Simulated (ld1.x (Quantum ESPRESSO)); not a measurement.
Building the PAW potential for berkelium (Bk) (PBEsol, scalar-relativistic).

```json
{
  "Element": "berkelium (Bk)",
  "Generator": "ld1.x (Quantum ESPRESSO) 7.5",
  "Type": "PAW",
  "Functional": "PBEsol",
  "Relativity": "scalar-relativistic",
  "Frozen core": "[Xe] 4f14 5d10 6s2",
  "Valence charge": "17",
  "Reference configuration": "5f8 6p6 6d1 7s2 7p0",
  "Partial waves": "7s (bound): rcut 2.75, rcutus 3.35 bohr; 7s channel at 3.45 Ry: rcut 2.75, rcutus 3.35 bohr; 6p (bound): rcut 2.15, rcutus 2.50 bohr; 7p (bound, empty): rcut 2.15, rcutus 2.50 bohr; 6d (bound): rcut 3.10, rcutus 4.00 bohr; 6d channel at 0.3 Ry: rcut 3.10, rcutus 4.00 bohr; 5f (bound): rcut 0.90, rcutus 1.20 bohr; 5f channel at 0.15 Ry: rcut 0.90, rcutus 1.20 bohr",
  "Local potential": "all-electron potential smoothed inside 0.95 bohr (lloc = -1)",
  "Core correction": "Bessel-smoothed model core inside 1.15 bohr",
  "Augmentation charge": "BESSEL, radius 1.00 bohr"
}
```

All-electron outer shells of the reference configuration (PBEsol, scalar-relativistic, ld1.x):

```
shell  level (eV)  outermost node (bohr)  outermost maximum (bohr)
   5d     -126.31                   0.39                      0.71
   6s      -58.14                   0.70                      1.21
   6p      -26.57                   0.80                      1.46
   5f       -7.58                   0.39                      0.89
   7s       -4.64                   1.57                      3.20
   6d       -1.93                   0.96                      2.23
   7p       -1.08                   2.03                      4.71
```

(1) Does the potential have ghost states?

(2) Is the overlap operator S = 1 + Σ q|β⟩⟨β| positive definite (Bessel basis up to 400 Ry)?

## Answers

(1) Ghost states, extra bound levels that the all-electron valence spectrum of the same l lacks: s at -1456.7 eV, s at -218.3 eV (p, d not tested). A true bound ghost makes a file unfit for plane-wave use.

(2) No: its lowest eigenvalue is -0.596, in the d channel, so the generalised eigenproblem breaks down once the basis is large enough.

Test run stopped at test 1 of 7 (negative rho).

Its overlap operator is not positive definite in a basis up to 400 Ry (lowest eigenvalue p -0.37, d -0.60), so the file is unfit for use: the generalised eigenproblem breaks down once the basis is large enough, and its test numbers describe a broken file.

Run time: the calculation behind this took 1.5 s on one thread (processor not recorded).
